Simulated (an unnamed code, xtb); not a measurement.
One start, two levels: SiCF4, start arrangement: two intended bridges, planar ring.

```xyz
6

Si    -0.3714    -0.7872    -0.8286
C      0.4074     0.8636     0.9090
F     -0.8905    -1.8877    -1.9869
F      0.8184     1.7348     1.8260
F     -0.0509     0.9986    -0.8414
F      0.0869    -0.9222     0.9218
```
Charge 0, spin multiplicity 1.

With GFN2-xTB (xtb) the first stationary point (minimum) lies 208.8 kcal/mol below the start; the atoms rearrange to a network that is three-dimensional, 5 bonds (1 C with 2 neighbours, 4 F with 1 neighbour, 1 Si with 4 neighbours), SMILES F[C][Si](F)(F)F; point group Cs.

Task: What does PBE-D3(BJ)/def2-TZVP, restricted in the unnamed code give from the same start?

Result: A different structure: the first stationary point (first-order saddle, 203i cm⁻¹; Cs) lies 110.7 kcal/mol below the start; after following the imaginary mode down by a further 19.8 kcal/mol, it ends as a complex of F2Si + CF2 (closest contact C2···F5 3.2 Å); point group Cs.
Bonds (Å): Si1–F3 1.623, Si1–F5 1.627, C2–F4 1.319, C2–F6 1.319; angles (°): F3–Si1–F5 100.7, F4–C2–F6 104.6; closest contact between the pieces: C2···F5 3.18. GFN2-xTB: The run left the plane of its flat start without a push: numerical noise or an electronic solution of lower symmetry broke it.
GFN2-xTB: The multiplicity was held at 1; other spin states were not compared, and one may lie lower.
PBE-D3(BJ): Another start of this set ends 33.1 kcal/mol lower at this level (F[C][Si](F)(F)F; Cs).
PBE-D3(BJ): At the first point: The run left the plane of its flat start without a push: numerical noise or an electronic solution of lower symmetry broke it.
PBE-D3(BJ): At the end point: Distances between the pieces and their soft modes are only loosely converged. Bonds are judged by distance (1.2 times the sum of covalent radii, 1.32 for bridging hydrogen, 1.5 where pieces are held stiffly; atoms across a flat four-ring of two O, N, S or halogen bridges, and doubly bridged s-block atoms, are not joined).
